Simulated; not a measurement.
Results of a calculation; reference values are marked as such.
Ac, 89 electrons, occupied as [Rn] 6d1 7s2.

Level of theory: scalar-relativistic Kohn-Sham, r2SCAN, spin-polarised, spherical densities, finite nucleus; open shells are filled with parallel spins first (spin-orbit coupling, left out, can overturn this in heavy ions); meta-GGA in the generalised Kohn-Sham scheme; Fermi nuclear charge, rms radius 5.6697 fm; hard spherical wall at 4 bohr (a radial shooting solver on a logarithmic mesh with Libxc functionals).

Energy parts (eV):
part                       energy
total                  -699141.94
kinetic                 810996.57
electron-nucleus      -1761293.88
Hartree                 263288.32
exchange-correlation    -12132.96

Orbitals (lengths in bohr, moments of r in powers of bohr):
| orbital | occ. | eigenvalue (eV) | <1/r> |
|---|---|---|---|
| 1s up | 1 | -107100.0 | 115.7 |
| 1s down | 1 | -107100.0 | 115.7 |
| 2s up | 1 | -19796.22 | 27.27 |
| 2s down | 1 | -19796.18 | 27.27 |
| 2p up | 3 | -16627.48 | 23.16 |
| 2p down | 3 | -16627.45 | 23.16 |
| 3s up | 1 | -4940.697 | 10.09 |
| 3s down | 1 | -4940.691 | 10.09 |
| 3p up | 3 | -4049.844 | 8.917 |
| 3p down | 3 | -4049.835 | 8.917 |
| 3d up | 5 | -3233.508 | 8.295 |
| 3d down | 5 | -3233.485 | 8.295 |
| 4s up | 1 | -1226.052 | 4.379 |
| 4s down | 1 | -1226.028 | 4.379 |
| 4p up | 3 | -933.5652 | 3.888 |
| 4p down | 3 | -933.5467 | 3.888 |
| 4d up | 5 | -623.5180 | 3.507 |
| 4d down | 5 | -623.4933 | 3.507 |
| 4f up | 7 | -290.5176 | 3.151 |
| 4f down | 7 | -290.4871 | 3.151 |
| 5s up | 1 | -254.0143 | 1.932 |
| 5s down | 1 | -253.9041 | 1.932 |
| 5p up | 3 | -166.0397 | 1.673 |
| 5p down | 3 | -165.9417 | 1.672 |
| 5d up | 5 | -69.3686 | 1.365 |
| 5d down | 5 | -69.2973 | 1.365 |
| 6s up | 1 | -30.8972 | 0.7965 |
| 6s down | 1 | -30.6197 | 0.8027 |
| 6p up | 3 | -10.9243 | 0.6460 |
| 6p down | 3 | -10.2973 | 0.6517 |
| 6d up | 1 | 10.6466 | 0.5266 |
| 6d down | 0 | 11.5207 | 0.5278 |
| 7s up | 1 | 16.7229 | 0.5419 |
| 7s down | 1 | 17.3185 | 0.5369 |
| 7p up | 0 | 31.0103 | 0.5716 |
| 7p down | 0 | 31.4277 | 0.5691 |
| 7d up | 0 | 55.0338 | 0.6141 |
| 7d down | 0 | 55.5459 | 0.6172 |

The highest occupied level is 7s down at 17.319 eV. The configuration is held as typed, so some empty levels lie below it. The spin density at the nucleus is -5.17 e/bohr^3 (1s 0.05, 2s -0.77, 3s 0.10, 4s 1.09, 5s -0.38, 6s -18.28, 7s 13.02). Summed over all electrons, <r^2> = 72.80 bohr^2, which gives a Langevin (diamagnetic) susceptibility term of -57.7 x 10^-6 cm^3/mol.

Timing: the run behind this took 0.35 s of wall time on one thread (processor not recorded).
